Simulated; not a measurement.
Reactions of C$_{3}$H$_{8}$BNO (`CBC1OC1N`).

Isolated molecules relaxed with PBE0-D4/def2-TZVP; ΔE leaves out vibrations. CCSD(T)/CBS is the MP2 limit (def2-TZVPP, def2-QZVPP) plus CCSD(T) − MP2 in def2-TZVPP, frozen cores. Double bonds are as drawn, so ΔE can hold a change between cis and trans. One conformer a species, not always the lowest. Close contacts that the SMILES don't draw, and that count in the energies: N···B 1.74 Å in `CB[C@@H]1O[C@@H]1N`.

```csv
reaction,MP2/CBS(def2) (kJ/mol),CCSD/CBS(def2) (kJ/mol)
`CB[C@@H]1O[C@@H]1N` → `C/N=C(\C)BO`,-187,-198
`CB[C@@H]1O[C@@H]1N` → `B/C=C(\O)CN`,-8,-20
`CB[C@@H]1O[C@@H]1N` → `COCBC=N`,63,36
`CB[C@@H]1O[C@@H]1N` + `BOC` → `CBBOC` + `NC1CO1`,57,41
```

Task: Give the CCSD(T)/CBS values in the same order. (Best estimate.)

Result: The calculation gave: -194, -16, 43, 48 kJ/mol.

Largest T1 diagnostic: 0.014, for `BOC`.

Wall-clock times of runs on species here: CCSD(T)/def2-TZVPP single point (7 runs), 11 s to 18 min each. They ran on 2 to 4 threads of various Arm Neoverse and Intel Xeon processors. Shared hosts; development build.
